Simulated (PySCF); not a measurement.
Structure revision by computed shifts

A compound C4H13NO2Si2 gives the data below (simulated from a calculation) and was assigned the structure `C[SiH2]NC(=O)[C@@H](C)O[SiH3]`.

13C{1H} NMR (computed): δ 51.0 (CH), 49.7 (CH2), 21.5 (CH2), 0.3 (CH3).

1H NMR (400 MHz, computed): δ 5.23 (m, 1H), 5.14 (m, 1H), 4.67 (d, 1H), 3.76 (m, 1H), 3.61 (m, 1H), 3.44 (m, 1H), 2.70 (m, 1H), 1.94 (m, 1H), 1.66 (br s, 1H), 0.66 (br s, 1H), 0.37 (m, 3H).

Calculated, not measured (PySCF 2.14): shielding tensors at PBE0/pcSseg-1 (GIAO), GFN2-xTB geometry. Non-relativistic, isolated molecule, fast rotation and ring inversion assumed for equivalent nuclei, a single conformation.

Referencing at the same level of theory: 1H (σ = 31.72 ppm) and 13C (σ = 186.93 ppm) vs TMS.

(1) Compare with the shifts computed for the proposed structure, pairing carbons in order of shift.

(2) Which isomer fits?

Answers

(1) Mapped SMILES: `[CH3:1][SiH2:2][NH:3][C:4](=[O:5])[C@@H:6]([CH3:7])[O:8][SiH3:9]`. Hydrogens are named by the atom that carries them.

```json
{"atom": "C4", "computed for proposal": "186.9", "given list": "51.0", "difference": "+135.9"}
{"atom": "C6", "computed for proposal": "70.5", "given list": "49.7", "difference": "+20.8"}
{"atom": "C7", "computed for proposal": "25.0", "given list": "21.5", "difference": "+3.5"}
{"atom": "C1", "computed for proposal": "-6.3", "given list": "0.3", "difference": "-6.6"}
```

The rms difference is 68.8 ppm and the largest +135.9 ppm at C4 (amide carbonyl carbon). The carbon types in order of shift don't match either: C, CH, CH3, CH3 for the proposal against CH, CH2, CH2, CH3 in the data. The proposal doesn't fit.

(2) SMILES [SiH2](C)O[Si@@H](O)[C@H]1CCN1.

1. Carbon types of the structure: 1 × CH, 2 × CH2, 1 × CH3, leaving 5 H on heteroatoms.
2. δC 51.0: sp3 CH bonded to N and Si; the inductive effect lowers its shielding.
3. δH 3.76, 3.61: hydrogen on an sp3 CH2 bonded to N; its carbon carries N, hence the downfield position.
4. δH 0.66: hydrogen on an amine nitrogen; exchangeable, gas-phase position.
5. δH 0.37: hydrogen on a methyl carbon bonded to Si; an electropositive neighbour shields it, as in TMS itself.

Other isomers checked: C[C@H](C=O)O[SiH2]N(C)[SiH3] (rms 81.6 ppm).

The data come from this structure; uniqueness wasn't tested.

The OH or NH signal is concentration- and solvent-dependent in practice; the value given is the gas-phase one. Shifts are as computed. Against solution values, carbons near 30 ppm lie about +3 ppm off and those near 130 ppm about +5 ppm. Of 1309 compounds with measured shifts, 239 miss one by over three times the rms of a fit or turn the order of signals round; such compounds aren't used in these exercises. No couplings were computed; multiplicities are counted from neighbouring protons, with m where these are inequivalent, close in shift, in a saturated or five-membered ring or joined by F or P, and br s for small geminal =CH2 splittings.

Cost: 3 timed runs behind this (PBE0/pcSseg-1 NMR shielding; inputs of 22 atoms) took 58 to 95 s of wall time each, on one thread of various Arm Neoverse and Intel Xeon processors. The hosts were shared with other jobs, which can slow a run.
